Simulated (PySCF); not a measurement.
# `C=C(Br)C(N)=O`, C₃H₄BrNO

Molfile (atoms numbered from 1):
```
C3H4BrNO
     RDKit          3D

 10  9  0  0  0  0  0  0  0  0999 V2000
   -1.7924   -0.0051    0.1660 C   0  0  0  0  0  0  0  0  0  0  0  0
   -0.5579    0.3428   -0.2105 C   0  0  0  0  0  0  0  0  0  0  0  0
   -0.2173    1.9460   -1.2394 Br  0  0  0  0  0  0  0  0  0  0  0  0
    0.5695   -0.5260    0.2740 C   0  0  0  0  0  0  0  0  0  0  0  0
    1.8629   -0.1669    0.1094 N   0  0  0  0  0  0  0  0  0  0  0  0
    0.3478   -1.5632    0.8987 O   0  0  0  0  0  0  0  0  0  0  0  0
   -1.8073   -0.9521    0.7374 H   0  0  0  0  0  0  0  0  0  0  0  0
   -2.7005    0.3989   -0.2261 H   0  0  0  0  0  0  0  0  0  0  0  0
    2.2023    0.6389   -0.4152 H   0  0  0  0  0  0  0  0  0  0  0  0
    2.6584   -0.5890    0.6025 H   0  0  0  0  0  0  0  0  0  0  0  0
  1  2  2  0
  2  3  1  0
  2  4  1  0
  4  5  1  0
  4  6  2  0
  1  7  1  0
  1  8  1  0
  5  9  1  0
  5 10  1  0
M  END
```

Computed with PySCF 2.14.0, GIAO PBE/pcSseg-1 magnetisability, rotational g tensor and spin-rotation constants, non-relativistic, gas phase. Geometry: GFN2-xTB, normal-mode sample at 300 K.

The calculation is non-relativistic, which matters for the atoms heavier than Zn.

Task: What are the magnetisability and the molar susceptibility?

Result: Isotropic -1065 × 10⁻³⁰ J/T², or -64.1 × 10⁻⁶ cm³/mol; principal values -1208, -1036, -950 × 10⁻³⁰ J/T², anisotropy 228 × 10⁻³⁰ J/T² (root of half the summed squared differences of the principal values). The susceptibility is in cgs units.

Task: Split it along the inertial axes a, b, c into diamagnetic and paramagnetic parts about the centre of mass, with the quadrupole moment.

Result: 
| axis | χ (10⁻⁶ cm³/mol) | diamagnetic (10⁻⁶ cm³/mol) | paramagnetic (10⁻⁶ cm³/mol) | summed x² of all electrons (Å²) | quadrupole Θ (D Å) |
| --- | --- | --- | --- | --- | --- |
| a | -60.1 | -357.7 | 297.6 | 183.3 | -11.76 |
| b | -59.5 | -822.1 | 762.7 | 73.8 | +15.19 |
| c | -72.7 | -1090.5 | 1017.7 | 10.5 | -3.42 |

Anisotropies 2χaa − χbb − χcc = +12.0 and 2χbb − χaa − χcc = +13.9 × 10⁻⁶ cm³/mol. Θ is traceless in Buckingham's convention.

Task: And the rotational g tensor?

Result: 
| axis | rotational constant (GHz) | g | nuclear part | electronic part |
| --- | --- | --- | --- | --- |
| a | 4.5532 | -0.0355 | 0.6010 | -0.6365 |
| b | 1.4416 | -0.0224 | 0.4941 | -0.5165 |
| c | 1.0964 | -0.0046 | 0.5197 | -0.5242 |

Asymmetric top; isotopes 79Br, 12C, 1H, 14N, 16O; no vibrational averaging.

Timing: the PySCF run behind this (10 atoms in its input) needed 20 s of wall time on one thread of Arm Neoverse V2, with a peak memory of 0.55 GiB. The host was shared with other jobs.
